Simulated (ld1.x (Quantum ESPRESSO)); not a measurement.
**LDA (PZ) PAW dataset for Br, scalar-relativistic all-electron reference.**

bromine (Br), PAW, made with ld1.x (Quantum ESPRESSO) 7.5 (LDA (PZ), scalar-relativistic). Core [Ne], reference 3s2 3p6 3d10 4s2 4p4.5 (charge +0.5). Waves: 3s (bound): rc 0.75 bohr; 4s (bound): rc 0.75 bohr; 3p (bound): rcut 1.00, rcutus 1.15 bohr; 4p (bound): rcut 1.00, rcutus 1.15 bohr; 3d (bound): rcut 0.60, rcutus 0.65 bohr; 3d channel at -1.05 Ry: rcut 0.60, rcutus 0.65 bohr. Local part: all-electron potential smoothed inside 0.55 bohr (lloc = -1). Core correction: Bessel-smoothed model core inside 0.30 bohr. Augmentation charge: PSQ, inside the norm-conserving radii.

All-electron outer shells of the reference configuration (LDA (PZ), scalar-relativistic, ld1.x):

```json
{"shell": "2p", "level (eV)": "-1533.27", "outermost node (bohr)": "–", "outermost maximum (bohr)": "0.13"}
{"shell": "3s", "level (eV)": "-242.57", "outermost node (bohr)": "0.23", "outermost maximum (bohr)": "0.48"}
{"shell": "3p", "level (eV)": "-178.58", "outermost node (bohr)": "0.21", "outermost maximum (bohr)": "0.48"}
{"shell": "3d", "level (eV)": "-72.37", "outermost node (bohr)": "–", "outermost maximum (bohr)": "0.43"}
{"shell": "4s", "level (eV)": "-25.28", "outermost node (bohr)": "0.67", "outermost maximum (bohr)": "1.41"}
{"shell": "4p", "level (eV)": "-12.66", "outermost node (bohr)": "0.70", "outermost maximum (bohr)": "1.64"}
```

(1) Does this generation succeed?

Results:

(1) No. ld1.x (Quantum ESPRESSO) 7.5 stopped with "invmat: error in DGETRF": a PAW channel has rcut = rcutus, so it is not pseudised and its block of the matrix B = ⟨φ|χ⟩ is zero.

Cost: the calculation behind this lasted 0.07 s of wall time on one thread (processor not recorded).
